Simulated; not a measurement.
## Two structures, one formula

The two ends of one reaction step of C₂H₈OSi, singlet (PBE0-D4/def2-TZVP).

A:

Si1  (-0.200, 0.667, 0.032)
O2  (0.233, -0.916, 0.155)
C3  (0.189, -1.619, 1.372)
H4  (-0.828, -1.650, 1.783)
H5  (0.652, 1.495, 0.937)
H6  (-1.615, 0.840, 0.476)
C7  (0.016, 1.169, -1.741)
H8  (0.852, -1.169, 2.121)
H9  (0.519, -2.643, 1.191)
H10  (-0.257, 2.219, -1.876)
H11  (-0.617, 0.565, -2.394)
H12  (1.054, 1.043, -2.055)
(Å)

B:

Si1  (-0.894, 0.938, 0.216)
O2  (1.262, -1.590, 0.096)
C3  (1.231, -1.973, 1.229)
H4  (-1.561, -0.362, 0.500)
H5  (0.225, 1.104, 1.184)
H6  (-1.884, 2.017, 0.492)
C7  (-0.295, 1.033, -1.550)
H8  (0.611, -1.474, 1.999)
H9  (1.822, -2.848, 1.565)
H10  (0.185, 1.995, -1.745)
H11  (-1.129, 0.923, -2.248)
H12  (0.427, 0.238, -1.741)
(Å)

Computed with an electronic-structure code (basis: def2-TZVPP); correlated methods freeze the cores. B3LYP uses VWN-RPA correlation.

Problem. Which structure is lower at CCSD(T), and by how much? (To be estimated.)

Solution. By the calculation: A, by 1.895 eV (electronic energy, against the other). By their contacts, A is C₂H₈OSi (CO[SiH2]C) and B is a complex of CH₆Si ([CH3][SiH3]) + CH₂O ([CH2][O]).

All methods give the same order:

| method | E(B) − E(A) (eV) |
| --- | --- |
| SPW92 | 2.240 |
| PBE-D4 | 1.853 |
| BLYP-D4 | 1.729 |
| r2SCAN-D4 | 2.008 |
| B97M-V | 1.942 |
| PBE0-D4 | 2.014 |
| B3LYP-D4 | 1.884 |
| r2SCAN0-D4 | 2.113 |
| BHLYP-D4 | 2.045 |
| CAM-B3LYP-D4 | 1.999 |
| wB97X-V | 1.971 |
| wB97M-V | 1.958 |
| B2PLYP | 1.900 |
| PBE-QIDH | 2.098 |
| RPA on PBE | 1.759 |
| HF | 1.874 |
| MP2 | 2.002 |
| CCSD | 1.925 |
| CCSD(T) | 1.895 |

T1 diagnostic: at most 0.013.

Labels in which every atom is bracketed show which atoms are joined, not bond orders.

For scale, one of the runs: CCSD(T)/def2-TZVPP, 247 basis functions, launched by `dft run in.yaml --threads 4 --pin off --events-out ev --progress --plain --max-ram 9574MiB`. Hardware: 4 CPU threads of an Arm Neoverse V1, shared host. Wall time 120 s; peak host memory 5 GiB.
